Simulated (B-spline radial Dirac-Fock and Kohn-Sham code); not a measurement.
## Fm³⁺: non-radiative channels of the 2s vacancy

System: the Fm³⁺ ion, configuration [Rn] 5f11.

Model: independent-particle radiative and Coulomb Auger rates from relativistic LDA hole-state orbitals, with Dirac-Fock energies. Program: a radial finite-basis atomic code. Kinetic energies are configuration averages from the vacuum level; the two-hole energies are estimated from single-hole states.

```csv
transition,kinetic energy (eV),width (meV),share (%)
L1-L2N6,–,195,1.4
L1-L2N7,–,262,1.9
L1-L2O1,418.2,96.3,0.7
L1-L3M3,1134.3,410,3.0
L1-L3M4,1770.3,3350,24.5
L1-L3M5,2045.0,3940,28.7
L1-L3N1,4659.2,252,1.8
L1-L3N2,4855.5,101,0.7
L1-L3N3,5240.8,112,0.8
L1-L3N4,5550.7,568,4.1
L1-L3N5,5621.2,653,4.8
L1-L3N6,–,326,2.4
L1-L3N7,–,382,2.8
L1-L3O4,6501.9,118,0.9
L1-L3O5,6517.3,134,1.0
L1-M1M1,13007.4,92.5,0.7
L1-M1M2,13452.4,197,1.4
L1-M1M3,14832.1,258,1.9
L1-M1M4,15472.3,183,1.3
L1-M1M5,15735.5,208,1.5
L1-M2M5,16157.3,94.9,0.7
L1-M4M5,18184.9,272,2.0
L1-M5M5,18450.1,68.0,0.5
L1-M1N3,18898.6,69.7,0.5
```

A dash stands for an energy that rests on an unreliable hole state.

Coster-Kronig rates are the weakest part of this model and often come out 1.5 to 2.5 times too large. The listed channels hold 90 % of the non-radiative rate. Summed by principal shells, of 13.7 eV in all: LLM 56.2 %, LLN 20.8 %, LMM 10.5 %, LLO 5.3 %, LMN 4.8 %, LMO 1.1 %.

Values without a named source are computed, but for edge energies of neutral atoms, which are taken from tables.
